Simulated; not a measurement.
Se2+, configuration [Ar] 3d10 4s2 4p2. All-electron calculation, Dirac Kohn-Sham, PBE, spin-unpolarised, spherical densities, point nucleus; open shells are shared between the two j in proportion to 2j + 1. Program: a radial shooting solver on a logarithmic mesh with Libxc functionals.

Unscreened Slater integrals over Kohn-Sham orbitals (cm^-1). Large and small components are both included.

integral          value
F0(4p3/2,4p3/2)   99063
F2(4p3/2,4p3/2)   52302
F0(4p3/2,4p1/2)   99818
G2(4p3/2,4p1/2)   52650
F0(4p3/2,4s1/2)  106710
G1(4p3/2,4s1/2)   70913
F0(4p3/2,3d5/2)  128400
F2(4p3/2,3d5/2)   26885
G1(4p3/2,3d5/2)  9364.6
G3(4p3/2,3d5/2)  8496.7
F0(4p1/2,4p1/2)  100590
F0(4p1/2,4s1/2)  107700
G1(4p1/2,4s1/2)   72210
F0(4p1/2,3d5/2)  130230
G3(4p1/2,3d5/2)  8832.4
F0(4s1/2,4s1/2)  116840
F0(4s1/2,3d5/2)  148480
G2(4s1/2,3d5/2)   13558
F0(3d5/2,3d5/2)  320380
F2(3d5/2,3d5/2)  152090
F4(3d5/2,3d5/2)   95408

Cost: the run behind this took 0.12 s (wall time) on one thread (processor not recorded).
